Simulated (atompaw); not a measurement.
**PBEsol PAW (atompaw) dataset for curium (Cm), scalar-relativistic all-electron reference.**

- Element: Cm (Z = 96)
- Generator: atompaw 4.2.0.5
- Type: PAW
- Functional: PBEsol
- Relativity: scalar-relativistic
- Frozen core: [Rn]
- Valence charge: 10
- Reference configuration: 5f6.5 6d1.5 7s2 7p0
- Partial waves: 7s (bound): rc 3.00 bohr; 7s channel at 1.5 Ry: rc 2.95 bohr; 7p (bound, empty): rc 3.00 bohr; 7p channel at 0.75 Ry: rc 3.00 bohr; 6d (bound): rc 3.00 bohr; 6d channel at 2.45 Ry: rc 3.00 bohr; 5f (bound): rc 1.00 bohr; 5f channel at -0.3 Ry: rc 1.00 bohr
- Local potential: bessel scheme, radius 2.70 bohr
- Core correction: smooth core density matched at 1.90 bohr
- Augmentation charge: sinc compensation charge, radius 2.50 bohr; PAW radius 3.00 bohr; waves and projectors: custom rrkj gramschmidtortho

All-electron outer shells of the reference configuration (PBEsol, scalar-relativistic, ld1.x):

| shell | level (eV) | outermost node (bohr) | outermost maximum (bohr) |
| --- | --- | --- | --- |
| 6s | -57.75 | 0.71 | 1.22 |
| 6p | -27.20 | 0.82 | 1.47 |
| 5f | -8.69 | 0.40 | 0.91 |
| 7s | -4.79 | 1.59 | 3.19 |
| 6d | -2.47 | 0.98 | 2.19 |
| 7p | -1.13 | 2.03 | 4.64 |

What the tests gave:

| Item | Value |
| --- | --- |
| Cutoffs needed | 160 Ry and 260 Ry (the cutoffs (Ry, on a coarse ladder) from which the occupation-weighted sum of valence levels, in a spherical-Bessel basis at the reference potential, stays within 10 and 1 mRy of its value at 400 Ry) |
| Ghost test | ghost state, extra bound levels that the all-electron valence spectrum of the same l lacks: p at -139.3 eV; a true bound ghost makes a file unfit for plane-wave use (spherical-Bessel basis up to 400 Ry, 20 bohr box) |
| Lowest eigenvalue of the overlap operator | 0.00 (p channel) |
| Overlap eigenvalues printed by atompaw (projector basis) | 0.000813, 0.0888, 0.115, 1.46, 2.07, 4.47, 15.8, 16.1 |
| Share of each valence orbital outside the PAW sphere | 7s 69 %, 7p 94 %, 6d 41 %, 5f 1 % |

Generation and tests took about 11 s on one core of a shared server CPU.
